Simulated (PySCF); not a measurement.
Compound: C₇H₉F₂S (charge -1).
Numbering: `[CH:1]#[C:2][C@@H:3]([CH3:4])[C@:5]([CH3:6])([S-:7])[CH:8]([F:9])[F:10]` (hydrogens: H11 on C1; H12 on C3; H13, H14, H15 on C4; H16, H17, H18 on C6; H19 on C8)

Method used: PySCF, PBE0-D3(BJ)/def2-SVP geometry optimisation, gas phase.

Problem. What internal coordinates does the optimisation give?

Solution. 
```tsv
bond	length (Å)
C1≡C2	1.215
C2–C3	1.464
C3–C4	1.529
C3–C5	1.566
C5–C6	1.529
C5–S7	1.824
C5–C8	1.525
C8–F9	1.378
C8–F10	1.357
C1–H11	1.072
C3–H12	1.103
C4–H13, C4–H14, C4–H15	1.102
C6–H16, C6–H17, C6–H18	1.102
C8–H19	1.102
```

Bonds in one row agree within 0.01 Å and their mean is given. A selection of angles:
```tsv
angle	degrees
C2–C1–H11	177.8
C1–C2–C3	177.6
C2–C3–C4	110.0
C2–C3–C5	114.8
C2–C3–H12	107.8
C4–C3–C5	112.2
C4–C3–H12	107.7
C5–C3–H12	103.9
C3–C4–H13	106.6
C3–C4–H14	110.8
H13–C4–H14	111.0
H13–C4–H15	109.3
H14–C4–H15	107.9
C3–C5–C6	111.4
C3–C5–S7	110.2
C3–C5–C8	109.8
C6–C5–S7	111.1
C6–C5–C8	108.1
S7–C5–C8	106.0
C5–C6–H16	109.3
C5–C6–H18	112.9
H16–C6–H17	106.5
H16–C6–H18	109.2
C5–C8–F9	113.4
C5–C8–F10	112.6
C5–C8–H19	109.1
F9–C8–F10	105.1
F9–C8–H19	107.8
F10–C8–H19	108.6
```

Torsions: C2–C3–C5–C6 -61° (synclinal); C3–C5–C8–F9 -76° (synclinal).

Of the pairs four or more bonds apart, S7···H13 is among the closest relative to their van der Waals radii: 2.57 Å, 86 % of the sum of Bondi's values. The C–F distances run from 1.357 Å (C8–F10, drawn single) to 1.378 Å (C8–F9, drawn single), a spread of 0.021 Å. The 6 C–C bonds span 1.215 Å (C1≡C2, drawn triple) to 1.566 Å (C3–C5, drawn single), a spread of 0.351 Å.

Point group: C1 (no symmetry element, even within 0.4 Å). Not checked by PBE0-D3(BJ)/def2-SVP frequencies.

One conformer stands for the species.

Timing: the PBE0-D3(BJ)/def2-SVP geometry optimisation behind this (19 atoms in its input) needed 5.9 min on one thread (processor not recorded).
